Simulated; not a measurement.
Stepwise reaction of `[CH3][Ti]([CH3])([Cl])[Cl]` with water, as a gas-phase model of exchange steps in deposition or etching. ΔE in kJ/mol; ΔG adds harmonic PBE0-D4 terms to CCSD(T)/CBS, at 1 bar.

Computed with an electronic-structure code on PBE0-D4/def2-TZVP structures; ΔE is electronic, products minus reactants. CCSD(T)/CBS adds triple-zeta CCSD(T) − MP2 to the extrapolated MP2 energy (def2 sets, frozen cores). This one scheme is used for every species. Functionals use def2-TZVPP. B3LYP here is the variant with VWN-RPA as its local correlation; programs differ in this. For Ti outer-core shells are correlated without core-valence functions, which leaves a few kJ/mol of doubt a bond. Scalar relativity is left out up to krypton. One conformer a species, not always the lowest.

| step | reaction | PBE-D4 | B3LYP-D4 | ωB97M-V | CCSD(T)/CBS | ΔG(400 K) |
| --- | --- | --- | --- | --- | --- | --- |
| 1 | `[CH3][Ti]([CH3])([Cl])[Cl]` + H₂O → `[CH3][Ti]([OH])([Cl])[Cl]` + CH₄ | -174.8 | -176.4 | -170.7 | -166.4 | -159.9 |
| 2 | `[CH3][Ti]([OH])([Cl])[Cl]` + H₂O → `[OH][Ti]([OH])([Cl])[Cl]` + CH₄ | -159.4 | -159.1 | -151.8 | -144.2 | -136.2 |

Problem. By hand: ΔE of the 2 steps together at CCSD(T)/CBS.

Solution. (-166.4) + (-144.2) = -310.6 kJ/mol, or -155.3 kJ/mol a step.

In ΔE each step is higher than the one before. All are downhill at CCSD(T)/CBS. ΔG lies between -159.9 and -136.2 kJ/mol a step. PBE-D4 differs from CCSD(T)/CBS by -15.2 to -8.4 kJ/mol a step. Only this route is followed, and other bonds may react first. Isolated molecules leave out the surface, adducts and barriers. Largest T1 diagnostic: 0.024.

Wall-clock times of runs on species here (3 to 11 atoms): PBE-D4/def2-TZVPP single point (5 runs), 0.25 to 3.6 s each; B3LYP-D4/def2-TZVPP single point (5 runs), 0.25 to 7 s each; PBE0-D4/def2-TZVP relaxation (5 runs), 0.8 to 37 s each; CCSD(T)/def2-TZVPP single point (5 runs), 0.3 s to 4.1 min each. They ran on 2 to 4 threads of various Arm Neoverse and Intel Xeon processors (where recorded). Some hosts were shared with other jobs. The program was a development build.
